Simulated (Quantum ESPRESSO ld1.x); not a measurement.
Q: The mean radii <r> (bohr) of the occupied orbitals of an atom or ion are listed with their occupations. Calculated with ld1.x of Quantum ESPRESSO 7.5: Dirac Kohn-Sham, PBEsol, spin-unpolarised, spherical densities, point nucleus.

| orbital | occ. | <r> |
|---|---|---|
| 1s1/2 | 2 | 0.01197 |
| 2s1/2 | 2 | 0.04937 |
| 2p1/2 | 2 | 0.03949 |
| 2p3/2 | 4 | 0.05090 |
| 3s1/2 | 2 | 0.1292 |
| 3p1/2 | 2 | 0.1208 |
| 3p3/2 | 4 | 0.1412 |
| 3d3/2 | 4 | 0.1211 |
| 3d5/2 | 6 | 0.1270 |
| 4s1/2 | 2 | 0.2788 |
| 4p1/2 | 2 | 0.2760 |
| 4p3/2 | 4 | 0.3149 |
| 4d3/2 | 4 | 0.3085 |
| 4d5/2 | 6 | 0.3196 |
| 4f5/2 | 6 | 0.3023 |
| 4f7/2 | 8 | 0.3076 |
| 5s1/2 | 2 | 0.5666 |
| 5p1/2 | 2 | 0.5840 |
| 5p3/2 | 4 | 0.6659 |
| 5d3/2 | 4 | 0.7282 |
| 5d5/2 | 6 | 0.7562 |
| 6s1/2 | 2 | 1.254 |
| 6p1/2 | 2 | 1.401 |
| 6p3/2 | 4 | 1.689 |
| 5f5/2 | 5.14286 | 1.099 |
| 5f7/2 | 6.85714 | 1.145 |
| 7s1/2 | 1 | 3.475 |

Name the element and its charge. Open shells, if any, are shared by 2j + 1.

A: Z = 100, fermium, charge +1: Fm+ in [Rn] 5f12 7s1. The 1s radius gives Z: for a bare nucleus <r> = (2 gamma + 1)/(2Z) with gamma = sqrt(1 - (Z/c)^2), 0.01184 bohr for Z = 100, and screening makes it slightly larger (0.01197 here). The occupations add up to 99, and the charge is Z minus that.

Timing: the run behind this needed 0.89 s (wall time) on one thread (processor not recorded).
